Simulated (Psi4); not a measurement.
bromotrifluoromethane (CBrF₃), singlet, at a GFN2-xTB geometry. Base run: CAM-B3LYP/def2-SV(P) run with Psi4.

Psi4 was given this input:
```
memory 2 GB

molecule mol {
0 1
  F    -1.255211   -0.590163   -1.107334
  C    -0.817884    0.019610   -0.022939
  F    -1.315279   -0.587090    1.037016
  F    -1.240675    1.268630   -0.036572
  Br    1.120223   -0.026859    0.031418
}

set basis def2-sv(p)
set reference rks

energy('cam-b3lyp')
print_variables()
```

Variants of this job, named by their change:

```
change                                        ΔE vs base (mEh)  SCF cycles  grid points  basis functions        outcome
--------------------------------------------  ----------------  ----------  -----------  ---------------  -------------
base                                                     0.000           8       106433               88      converged
puream = false                                         -14.833           8       106433               95      converged
diis_max_vecs = 3                                        0.000          10       106433               88      converged
dft_radial_scheme = multiexp                             0.727           8       112270               88      converged
scf_type = out_of_core                                   0.021           8       106433               88      converged
d_convergence = 1e-4                                     0.000           7       106433               88      converged
df_basis_scf = cc-pvqz-jkfit                            -0.249           8       106433               88      converged
dft_radial_points = 35                                 -23.281           8        50637               88      converged
guess = sadno                                            0.000           9       106433               88      converged
d_convergence = 1e-10                                    0.000          14       106433               88      converged
cholesky_tolerance = 1e-6 (with scf_type cd)                 -           -            -                -  input refused
guess = gwh                                              0.000          13       106433               88      converged
dft_spherical_points = 974                               0.005           8       342340               88      converged
```

- cholesky_tolerance = 1e-6 (with scf_type cd): ended with `psi4.driver.p4util.exceptions.ValidationError: SCF: SCF_TYPE (CD) not supported for range-separated functionals, plese use SCF_TYPE = 'DF' to automatically select the correct JK build.`
